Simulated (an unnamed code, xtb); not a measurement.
Isomers of C3H7BO3 in order of energy

3 gas-phase structures of C3H7BO3, from a drawn sample of its isomers (lower ones may exist). Each was relaxed with GFN2-xTB; where two conformers were screened, the lower at r2SCAN-D4/def2-SVP is listed:

A. `C=COB(O)OC`, a singlet
B. `C[C@@H]1COB(O)O1`, a singlet
C. `COB1OCCO1`, a singlet

Question: Estimate their order in r2SCAN-D4/def2-SVP energy at these geometries, lowest first.

Answer: Calculated order at r2SCAN-D4/def2-SVP: B (0.0), C (69.1), A (84.7) kJ/mol.

Energies above the lowest of each column, in kJ/mol; the last columns are at B3LYP/def2-SVP geometries:

| structure | GFN2-xTB | HF/STO-3G | r2SCAN-D4/def2-SVP | B3LYP/def2-SVP | CCSD(T)/def2-SVP + ΔMP2/def2-TZVPP |
| --- | --- | --- | --- | --- | --- |
| B | 0.0 | 0.0 | 0.0 | 0.0 | 0.0 |
| C | 42.5 | 15.1 | 69.1 | 60.2 | 74.5 |
| A | 106.9 | 200.2 | 84.7 | 67.4 | 82.0 |

Every level run on B puts it lowest or level with the lowest. Flexible structures stand in one conformer each, not always the lowest. ΔMP2 is the change of the MP2 energy from the smaller to the larger basis.

Programs: unnamed code, xtb 6.7.1.

Wall times with 14 atoms in the input: unnamed code (15 runs), 0.12 to 24 s each. They ran on 4 threads of Arm Neoverse V2. The times give a sense of scale. The hosts were shared with other jobs. The unnamed code was a development build.
